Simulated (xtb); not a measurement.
xtb input (GFN1-xTB):

```bash
xtb mol.xyz --gfn 1 --sp --chrg -1 --uhf 0
```
mol.xyz:
```
5

Ge    -0.13787901    -0.70653447    -0.11847276
O      1.70995650    -0.50860189    -0.37761207
Cl    -0.66448713     1.62851734     0.29063880
H     -0.04865765    -0.97579602     1.49866258
H      2.07741535    -0.03108058     0.37250271
```

Output:

```
           -------------------------------------------------
          |                Calculation Setup                |
           -------------------------------------------------

           -------------------------------------------------
          |                 G F N 1 - x T B                 |
           -------------------------------------------------

        Reference                      10.1021/acs.jctc.7b00118
      * Hamiltonian:
        H0-scaling (s, p, d)           1.850000    2.250000    2.000000
        zeta-weighting                 0.000000
      * Dispersion:
        s8                             2.400000
        a1                             0.630000
        a2                             5.000000
        s9                             0.000000
      * Repulsion:
        kExp                           1.500000
        rExp                           1.000000
      * Coulomb:
        alpha                          2.000000
        third order                    atomic
        anisotropic                    false
      * Halogen bond correction:
        rad-scale                      1.300000
        damping                        0.440000

          ...................................................
          :                      SETUP                      :
          :.................................................:
          :  # basis functions                  28          :
          :  # atomic orbitals                  26          :
          :  # shells                           12          :
          :  # electrons                        20          :
          :  # halogen bonds                     1          :
          :  max. iterations                   250          :
          :  Hamiltonian                  GFN1-xTB          :
          :  restarted?                      false          :
          :  GBSA solvation                  false          :
          :  PC potential                    false          :
          :  electronic temp.          300.0000000     K    :
          :  accuracy                    1.0000000          :
          :  -> integral cutoff          0.2500000E+02      :
          :  -> integral neglect         0.1000000E-07      :
          :  -> SCF convergence          0.1000000E-05 Eh   :
          :  -> wf. convergence          0.2000000E-04 e    :
          :  Broyden damping             0.4000000          :
          :  net charge                         -1          :
          :  unpaired electrons                  0          :
          ...................................................

 iter      E             dE          RMSdq      gap      omega  full diag
   1    -11.9868775 -0.119869E+02  0.419E+00    4.05       0.0  T
   2    -12.0010716 -0.141941E-01  0.240E+00    4.34       1.0  T
   3    -12.0012332 -0.161629E-03  0.633E-01    4.31       1.0  T
   4    -12.0014714 -0.238158E-03  0.107E-01    4.34       1.0  T
   5    -12.0015263 -0.549422E-04  0.462E-02    4.33       1.0  T
   6    -12.0015279 -0.159550E-05  0.816E-03    4.33       5.5  T
   7    -12.0015280 -0.480768E-07  0.131E-03    4.33      34.2  T
   8    -12.0015280 -0.218709E-08  0.242E-04    4.33     185.0  T
   9    -12.0015280 -0.550724E-10  0.128E-05    4.33    3498.0  T
  10    -12.0015280 -0.131450E-12  0.435E-06    4.33   10286.1  T

   *** convergence criteria satisfied after 10 iterations ***

         #    Occupation            Energy/Eh            Energy/eV
      -------------------------------------------------------------
         1        2.0000           -0.6688747             -18.2010
       ...           ...                  ...                  ...
         4        2.0000           -0.3441316              -9.3643
         5        2.0000           -0.2992306              -8.1425
         6        2.0000           -0.2935506              -7.9879
         7        2.0000           -0.2861373              -7.7862
         8        2.0000           -0.2748087              -7.4779
         9        2.0000           -0.2521417              -6.8611
        10        2.0000           -0.1807928              -4.9196 (HOMO)
        11                         -0.0216230              -0.5884 (LUMO)
        12                          0.0353333               0.9615
        13                          0.0677822               1.8444
        14                          0.1215661               3.3080
        15                          0.1315830               3.5806
       ...                                ...                  ...
        26                          0.6423833              17.4801
      -------------------------------------------------------------
                  HL-Gap            0.1591698 Eh            4.3312 eV
             Fermi-level           -0.1012079 Eh           -2.7540 eV

 SCC (total)                   0 d,  0 h,  0 min,  0.008 sec
 SCC setup                      ...        0 min,  0.000 sec (  2.421%)
 Dispersion                     ...        0 min,  0.000 sec (  0.790%)
 classical contributions        ...        0 min,  0.000 sec (  0.398%)
 integral evaluation            ...        0 min,  0.002 sec ( 24.262%)
 iterations                     ...        0 min,  0.003 sec ( 33.729%)
 molecular gradient             ...        0 min,  0.003 sec ( 33.435%)
 printout                       ...        0 min,  0.000 sec (  4.604%)

         :::::::::::::::::::::::::::::::::::::::::::::::::::::
         ::                     SUMMARY                     ::
         :::::::::::::::::::::::::::::::::::::::::::::::::::::
         :: total energy             -11.979504188729 Eh    ::
         :: gradient norm              0.039757407554 Eh/a0 ::
         :: HOMO-LUMO gap              4.331229969129 eV    ::
         ::.................................................::
         :: SCC energy               -12.001527984263 Eh    ::
         :: -> electrostatic           0.161225323681 Eh    ::
         :: repulsion energy           0.023313551666 Eh    ::
         :: dispersion energy         -0.001289756132 Eh    ::
         :: halogen bond corr.         0.000000000000 Eh    ::
         :: add. restraining           0.000000000000 Eh    ::
         :: total charge              -1.000000000000 e     ::
         :::::::::::::::::::::::::::::::::::::::::::::::::::::

           -------------------------------------------------
          |                Property Printout                |
           -------------------------------------------------

    * Orbital Energies and Occupations

         #    Occupation            Energy/Eh            Energy/eV
      -------------------------------------------------------------
         1        2.0000           -0.6688747             -18.2010
         2        2.0000           -0.5237636             -14.2523
         3        2.0000           -0.3742153             -10.1829
         4        2.0000           -0.3441316              -9.3643
         5        2.0000           -0.2992306              -8.1425
         6        2.0000           -0.2935506              -7.9879
         7        2.0000           -0.2861373              -7.7862
         8        2.0000           -0.2748087              -7.4779
         9        2.0000           -0.2521417              -6.8611
        10        2.0000           -0.1807928              -4.9196 (HOMO)
        11                         -0.0216230              -0.5884 (LUMO)
        12                          0.0353333               0.9615
        13                          0.0677822               1.8444
        14                          0.1215661               3.3080
        15                          0.1315830               3.5806
        16                          0.1418931               3.8611
Note: The following floating-point exceptions are signalling: IEEE_DENORMAL
normal termination of xtb
        17                          0.1666179               4.5339
        18                          0.1817265               4.9450
        19                          0.1937145               5.2712
        20                          0.1966059               5.3499
        21                          0.2057893               5.5998
       ...                                ...                  ...
        26                          0.6423833              17.4801
      -------------------------------------------------------------
                  HL-Gap            0.1591698 Eh            4.3312 eV
             Fermi-level           -0.1012079 Eh           -2.7540 eV

  Mulliken/CM5 charges         n(s)   n(p)   n(d)
     1Ge    0.10457  0.06766   1.642  1.965  0.288
     2O    -0.65877 -0.85081   1.734  4.925  0.000
     3Cl   -0.55950 -0.55382   1.964  5.598 -0.002
     4H    -0.17540 -0.12634   1.175  0.000  0.000
     5H     0.28911  0.46332   0.711  0.000  0.000

Wiberg/Mayer (AO) data.
largest (>0.10) Wiberg bond orders for each atom

 ---------------------------------------------------------------------------
     #   Z sym  total        # sym  WBO       # sym  WBO       # sym  WBO
 ---------------------------------------------------------------------------
     1  32 Ge   2.755 --     2 O    1.015     4 H    0.975     3 Cl   0.756
     2   8 O    1.963 --     1 Ge   1.015     5 H    0.915
     3  17 Cl   0.786 --     1 Ge   0.756
     4   1 H    0.999 --     1 Ge   0.975
     5   1 H    0.932 --     2 O    0.915
 ---------------------------------------------------------------------------

Topologies differ in total number of bonds
Writing topology from bond orders to xtbtopo.mol

 dipole moment from electron density (au)
     X       Y       Z
   0.4372  -0.6299   0.4500  total (Debye):    2.260

           -------------------------------------------------
          | TOTAL ENERGY              -11.979504188729 Eh   |
          | GRADIENT NORM               0.039757407554 Eh/α |
          | HOMO-LUMO GAP               4.331229969129 eV   |
           -------------------------------------------------

------------------------------------------------------------------------
------------------------------------------------------------------------
 total:
 SCF:
```
